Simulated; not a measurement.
In+, configuration [Kr] 4d10 5s2.

All-electron calculation, scalar-relativistic Kohn-Sham, r2SCAN, spin-polarised, spherical densities, finite nucleus; meta-GGA in the generalised Kohn-Sham scheme; Fermi nuclear charge, rms radius 4.6156 fm. Program: a radial shooting solver on a logarithmic mesh with Libxc functionals.

Energy parts (eV):
| part | energy |
|---|---|
| total | -160060.306 |
| kinetic | 166832.603 |
| electron-nucleus | -386646.283 |
| Hartree | 64104.102 |
| exchange-correlation | -4350.728 |

Orbitals (lengths in bohr, moments of r in powers of bohr):
\begin{tabular}{lrrr}
orbital & occ. & eigenvalue (eV) & <r^4> \\ \hline
1s & 2 & -27813.52 & 3.725e-06 \\
2s & 2 & -4185.957 & 0.0006517 \\
2p & 6 & -3754.934 & 0.0004690 \\
3s & 2 & -806.5546 & 0.02927 \\
3p & 6 & -664.3367 & 0.03118 \\
3d & 10 & -444.0195 & 0.02902 \\
4s & 2 & -130.4582 & 1.003 \\
4p & 6 & -87.9620 & 1.491 \\
4d & 10 & -26.7125 & 5.308 \\
5s & 2 & -15.1174 & 76.00 \\
5p & 0 & -8.0800 & 168.1 \\
\end{tabular}

The highest occupied level is 5s at -15.117 eV. The density falls to 0.001 e/bohr^3 at r = 3.99 bohr. Summed over all electrons, <r^2> = 40.52 bohr^2, which gives a Langevin (diamagnetic) susceptibility term of -32.1 x 10^-6 cm^3/mol. The electron density at the nucleus is 1.795e+05 e/bohr^3 (large components only). For comparison, the ionisation energy in NIST's Atomic Spectra Database is 18.870 eV (measured). In exact Kohn-Sham theory the highest level is minus the ionisation energy, but local and semilocal functionals leave it too shallow, through self-interaction and a potential that decays too fast; potentials with the right tail come closer.

Run time: the calculation behind this took 0.21 s of wall time on one thread (processor not recorded).
